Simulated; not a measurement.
The numbers below are computed, except where a source is named.
Trend from Fe4+ to Hs4+: ionisation energy by Delta-SCF between NIST ground configurations, and size. Code: a radial shooting solver on a logarithmic mesh with Libxc functionals. Model: scalar-relativistic Kohn-Sham, LDA (Slater exchange, Perdew-Wang correlation), spin-polarised, spherical densities, finite nucleus; open shells are filled with parallel spins first (spin-orbit coupling, left out, can overturn this in heavy ions); Fermi nuclear charge, rms radius of each element as measured or else 0.836 A^(1/3) + 0.57 fm.

species,configuration,IE (eV),NIST (eV),kind,-e(HOMO) (eV),outermost,<r> outermost (bohr),r at 0.001 e/bohr^3 (bohr)
Fe4+,[Ar] 3d4,76.481,75.0,semi-emp.,65.511 (3d),3d,0.911,2.49
Ru4+,[Kr] 4d4,61.029,59,theory,53.383 (4d),4d,1.37,2.99
Os4+,[Xe] 4f14 5d4,56.591,55,theory,49.689 (5d),5d,1.53,3.16
Hs4+,[Rn] 5f14 6d4,51.792,51.2,semi-emp.,45.712 (6d),6d,1.75,3.40

Reference values: NIST Atomic Spectra Database (exp. = measured, semi-emp. = semi-empirical, theory = theoretical value adopted there). Open shells are spherical and high-spin; term and fine-structure splittings are not resolved. Spin-orbit splitting is averaged out at the scalar-relativistic level.

Time and hardware: 8 timed runs behind this needed 0.12 to 0.39 s of wall time each (median 0.23 s), on one thread (processor not recorded).
